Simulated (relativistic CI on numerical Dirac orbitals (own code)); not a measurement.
# Mc⁷⁸⁺: computed level list

Method of calculation: Dirac-Coulomb-Breit CI, orbitals from a KLI potential per configuration, model QED (radiative potential, 1s self-energy scaled to tabulated hydrogen-like ionisation energies up to Z = 110 and extrapolated), unscaled Slater integrals (own radial code, finite nucleus).

Configuration list (outside the closed core [Ar] 3d10): 4s2 4p6 4d, 4s2 4p6 4f, 4s2 4p5 4d2, 4s2 4p5 4d 4f, 4s 4p6 4d2, 4s 4p6 4d 4f, 4s2 4p6 5s, 4s2 4p6 5p, 4p6 4d3, 4p5 4d4, 4p5 4d3 4f, 4s 4p6 4f2, 4s 4p5 4f3, 4p6 4f3. Double excitations out of closed p, d and f shells are left out; levels of such configurations are missing from the list, as are those of other unlisted configurations, and high levels can miss mixing partners.

The lowest level is 4s2 4p6 4d 2D_3/2, with 100 % of that term; Hund's rules for 4s2 4p6 4d give 2D with J = 3/2, in agreement.

```tsv
No.	Configuration	Term	J	E (eV)	%	Landé g	jj configuration (%)
1	4s2 4p6 4d	2D	3/2	0.00	100	0.784	4d3/2 (100)
2	4s2 4p6 4d	2D	5/2	186.70	100	1.186	4d5/2 (100)
3	4s2 4p5 4d2	4D°	3/2	312.87	33	0.933	4p3/2^3 4d3/2^2 (100)
4	4s2 4p5 4d2	4D°	1/2	318.10	75	0.193	4p3/2^3 4d3/2^2 (98)
5	4s2 4p5 4d2	4F°	5/2	320.27	31	0.992	4p3/2^3 4d3/2^2 (99)
6	4s2 4p5 4d2	2G°	7/2	321.47	35	1.012	4p3/2^3 4d3/2^2 (100)
7	4s2 4p5 4d2	2P°	3/2	339.14	37	1.303	4p3/2^3 4d3/2^2 (100)
8	4s2 4p5 4d2	4D°	5/2	493.57	46	1.256	4p3/2^3 4d3/2 4d5/2 (99)
9	4s2 4p5 4d2	4G°	9/2	498.85	69	1.159	4p3/2^3 4d3/2 4d5/2 (100)
10	4s2 4p5 4d2	4F°	7/2	501.31	43	1.230	4p3/2^3 4d3/2 4d5/2 (99)
11	4s2 4p5 4d2	4D°	3/2	505.51	47	1.096	4p3/2^3 4d3/2 4d5/2 (99)
12	4s2 4p5 4d2	4P°	5/2	505.99	36	1.194	4p3/2^3 4d3/2 4d5/2 (100)
13	4s2 4p5 4d2	2H°	11/2	507.32	77	1.118	4p3/2^3 4d3/2 4d5/2 (100)
14	4s2 4p5 4d2	2G°	7/2	508.54	45	1.066	4p3/2^3 4d3/2 4d5/2 (100)
15	4s2 4p5 4d2	2S°	1/2	513.02	37	1.612	4p3/2^3 4d3/2 4d5/2 (100)
16	4s2 4p5 4d2	2G°	7/2	517.92	35	1.110	4p3/2^3 4d3/2 4d5/2 (99)
17	4s2 4p5 4d2	4D°	5/2	518.35	47	1.231	4p3/2^3 4d3/2 4d5/2 (98)
18	4s2 4p5 4d2	4S°	3/2	521.52	39	1.469	4p3/2^3 4d3/2 4d5/2 (100)
19	4s2 4p5 4d2	2G°	9/2	522.36	66	1.083	4p3/2^3 4d3/2 4d5/2 (100)
20	4s2 4p5 4d2	2F°	5/2	526.94	45	0.881	4p3/2^3 4d3/2 4d5/2 (58)
21	4s2 4p5 4d2	2D°	3/2	547.30	48	0.865	4p3/2^3 4d3/2 4d5/2 (99)
22	4s2 4p5 4d2	2P°	1/2	555.74	74	0.616	4p3/2^3 4d3/2 4d5/2 (98)
23	4s2 4p6 4f	2F°	5/2	585.32	57	0.864	4f5/2 (57)
24	4s2 4p6 4f	2F°	7/2	616.76	94	1.138	4f7/2 (94)
25	4s2 4p5 4d2	4G°	11/2	684.59	77	1.216	4p3/2^3 4d5/2^2 (100)
26	4s2 4p5 4d2	2D°	5/2	690.59	53	1.202	4p3/2^3 4d5/2^2 (100)
27	4s2 4p5 4d2	4F°	9/2	693.72	53	1.202	4p3/2^3 4d5/2^2 (100)
28	4s2 4p5 4d2	2F°	7/2	698.23	49	1.234	4p3/2^3 4d5/2^2 (98)
29	4s2 4p5 4d2	2P°	1/2	701.72	60	1.082	4p3/2^3 4d5/2^2 (100)
30	4s2 4p5 4d2	2P°	3/2	720.05	54	1.281	4p3/2^3 4d5/2^2 (100)
31	4s2 4p5 4d2	2F°	7/2	721.60	47	1.164	4p3/2^3 4d5/2^2 (96)
32	4s2 4p5 4d2	2P°	3/2	738.83	58	1.261	4p3/2^3 4d5/2^2 (99)
33	4s2 4p5 4d2	2D°	5/2	742.69	59	1.160	4p3/2^3 4d5/2^2 (99)
34	4s2 4p5 4d 4f	4G	5/2	850.58	82	0.624	4p3/2^3 4d3/2 4f5/2 (100)
35	4s2 4p5 4d 4f	2I	11/2	863.35	48	0.959	4p3/2^3 4d3/2 4f5/2 (100)
36	4s2 4p5 4d 4f	4H	7/2	865.78	36	0.865	4p3/2^3 4d3/2 4f5/2 (98)
37	4s2 4p5 4d 4f	4F	3/2	869.24	33	0.865	4p3/2^3 4d3/2 4f5/2 (100)
38	4s2 4p5 4d 4f	4D	1/2	869.73	61	0.330	4p3/2^3 4d3/2 4f5/2 (99)
39	4s2 4p5 4d 4f	4H	9/2	870.83	31	0.910	4p3/2^3 4d3/2 4f5/2 (100)
40	4s2 4p5 4d 4f	2D	5/2	871.76	29	1.009	4p3/2^3 4d3/2 4f5/2 (99)
41	4s2 4p5 4d 4f	2F	7/2	874.99	32	1.015	4p3/2^3 4d3/2 4f5/2 (100)
42	4s2 4p5 4d 4f	4F	3/2	881.92	68	0.580	4p3/2^3 4d3/2 4f5/2 (97)
43	4s2 4p5 4d 4f	4G	5/2	882.67	29	0.890	4p3/2^3 4d3/2 4f5/2 (98)
44	4s2 4p5 4d 4f	2H	9/2	887.51	39	0.987	4p3/2^3 4d3/2 4f5/2 (99)
45	4s2 4p5 4d 4f	4G	7/2	890.03	30	0.947	4p3/2^3 4d3/2 4f5/2 (99)
46	4s2 4p5 4d 4f	4P	1/2	893.43	42	1.725	4p3/2^3 4d3/2 4f5/2 (98)
47	4s2 4p5 4d 4f	2D	5/2	899.46	36	1.107	4p3/2^3 4d3/2 4f5/2 (99)
48	4s2 4p5 4d 4f	2P	3/2	901.61	30	1.216	4p3/2^3 4d3/2 4f5/2 (98)
49	4s2 4p5 4d 4f	4D	7/2	926.65	28	1.159	4p3/2^3 4d3/2 4f7/2 (99)
50	4s2 4p5 4d 4f	2H	11/2	930.62	37	1.133	4p3/2^3 4d3/2 4f7/2 (99)
51	4s2 4p5 4d 4f	4F	9/2	933.29	39	1.190	4p3/2^3 4d3/2 4f7/2 (98)
52	4s2 4p5 4d 4f	4I	13/2	937.27	45	1.096	4p3/2^3 4d3/2 4f7/2 (97)
53	4s2 4p5 4d 4f	4D	7/2	938.00	29	1.158	4p3/2^3 4d3/2 4f7/2 (99)
54	4s2 4p5 4d 4f	2F	5/2	938.03	38	1.053	4p3/2^3 4d3/2 4f7/2 (98)
55	4s2 4p5 4d 4f	2G	9/2	940.71	37	1.074	4p3/2^3 4d3/2 4f7/2 (99)
56	4s2 4p5 4d 4f	2F	5/2	945.23	49	0.978	4p3/2^3 4d3/2 4f7/2 (98)
57	4s2 4p5 4d 4f	4G	9/2	946.55	29	1.067	4p3/2^3 4d3/2 4f7/2 (97)
58	4s2 4p5 4d 4f	2D	3/2	947.70	28	1.211	4p3/2^3 4d3/2 4f7/2 (98)
59	4s2 4p5 4d 4f	2G	7/2	947.77	40	1.046	4p3/2^3 4d3/2 4f7/2 (98)
60	4s2 4p5 4d 4f	2G	7/2	950.97	30	1.093	4p3/2^3 4d3/2 4f7/2 (98)
61	4s2 4p5 4d 4f	4H	11/2	951.08	34	1.064	4p3/2^3 4d3/2 4f7/2 (97)
62	4s2 4p5 4d 4f	2D	3/2	951.89	42	1.072	4p3/2^3 4d3/2 4f7/2 (97)
63	4s2 4p5 4d 4f	4P	5/2	954.82	36	1.316	4p3/2^3 4d3/2 4f7/2 (99)
64	4s2 4p5 4d 4f	2P	1/2	955.45	45	1.164	4p3/2^3 4d3/2 4f7/2 (97)
65	4s2 4p5 4d 4f	4F	5/2	1053.84	31	1.144	4p3/2^3 4d5/2 4f5/2 (99)
66	4s2 4p5 4d 4f	4F	7/2	1055.59	37	1.110	4p3/2^3 4d5/2 4f5/2 (98)
67	4s2 4p5 4d 4f	4P	3/2	1056.33	39	1.456	4p3/2^3 4d5/2 4f5/2 (99)
68	4s2 4p5 4d 4f	4H	11/2	1057.58	41	1.097	4p3/2^3 4d5/2 4f5/2 (99)
69	4s2 4p5 4d 4f	4G	9/2	1060.41	41	1.140	4p3/2^3 4d5/2 4f5/2 (98)
70	4s2 4p5 4d 4f	2F	5/2	1062.81	35	1.058	4p3/2^3 4d5/2 4f5/2 (98)
```

Energies count from the lowest computed level; ° marks odd parity. Filled j subshells are mostly left out of the jj labels.

The mean weight of the leading LS term, summed over parents, in these 70 levels is 47 %, and that of the leading jj configuration (from the same eigenvectors) 98 %, so jj coupling describes them better and the LS labels are nominal.

At this charge energies of transitions that change n are usually good to better than 1 %, and those within a shell (Δn = 0) to a few per cent.

LS names give the leading component of a level, which can be under half, so a name can repeat, a term be missing and a line seem to break the LS rules.

Run time: the calculation behind this took 2.2 s of wall time on one thread of AMD EPYC 7R43 (Zen 3). The host was shared with other jobs, which can slow a run.
